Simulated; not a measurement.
Coupled-cluster run, `CSC#C[SeH]`.

```yaml
crystal:
  periodic: [false, false, false]
  atoms:
    - {symbol: C, position_ang: [-0.660171, -1.450337, -1.181049]}
    - {symbol: S, position_ang: [1.007285, -0.764051, -1.036613]}
    - {symbol: C, position_ang: [0.772512, 0.480467, 0.037698]}
    - {symbol: C, position_ang: [0.676446, 1.392757, 0.835001]}
    - {symbol: Se, position_ang: [0.485971, 2.875231, 1.851485]}
    - {symbol: H, position_ang: [-1.346456, -0.701229, -1.572246]}
    - {symbol: H, position_ang: [-1.004377, -1.818085, -0.215901]}
    - {symbol: H, position_ang: [-0.584254, -2.280941, -1.884252]}
    - {symbol: H, position_ang: [0.741542, 2.219986, 3.148776]}
basis:
  gaussian: {orbitals: def2-TZVPP}
correlation: {method: ccsd_t}
output: {orbitals: {seedname: orbitals}}
```

```sh
$ dft run in.yaml --threads 4 --pin off --events-out ev --progress --plain
```

Log, shortened:

```
Functional definition: HF
1452 factors; integrals over basis functions are off by at most 8.6e-4 eV
mean field evaluation 1: about -79271.0969 eV, gradient 3.1e1 eV
mean field evaluation 2: about -79271.4793 eV, gradient 3.1e1 eV
mean field evaluation 4: about -79274.4638 eV, gradient 4.4e0 eV
mean field evaluation 8: about -79274.5427 eV, gradient 3.1e-1 eV
mean field evaluation 16: about -79274.5436 eV, gradient 1.7e-6 eV
mean field -79274.54359899 eV, -2913.2857430473 hartree, gradient 1.7e-6 eV, S^2 0.000000; 0 other end points of the search recorded, 0 dependent functions left out
17 core orbitals not correlated: weight in the atoms' cores, before any rotation towards them, 1.000 or more for the frozen orbitals, at most 0.000 for the correlated occupied ones
reference -79274.54359899 eV, -2913.2857430473 hartree; 19, 19 occupied and 203, 203 virtual orbitals, 1452 factors
second order -25.09071900 eV of doubles, -0.00000000 eV of singles
cycle   1  -25.06644281 eV  change    2.4e-2 eV  update   1.2e-1
cycle   2  -25.80292509 eV  change   -7.4e-1 eV  update   3.8e-2
cycle   3  -25.94512868 eV  change   -1.4e-1 eV  update   1.8e-2
cycle   4  -25.93679120 eV  change    8.3e-3 eV  update   5.3e-3
cycle   5  -25.93806130 eV  change   -1.3e-3 eV  update   2.4e-3
cycle   6  -25.93846399 eV  change   -4.0e-4 eV  update   7.0e-4
cycle   7  -25.93811711 eV  change    3.5e-4 eV  update   2.7e-4
cycle   8  -25.93811659 eV  change    5.2e-7 eV  update   1.2e-4
cycle   9  -25.93814701 eV  change   -3.0e-5 eV  update   5.5e-5
cycle  10  -25.93811838 eV  change    2.9e-5 eV  update   2.1e-5
perturbative correction -1.27291063 eV, -0.0467786028 hartree
Total energy: -79301.75462800 eV, -2914.2857299192 hartree
```

Run time 2.9 min (4 threads of a server CPU on a shared host); peak host memory 4.5 GiB.

MP2 recovers 92.2 % of the CCSD(T) correlation energy and the triples give 4.7 %; T1 = 0.0121.
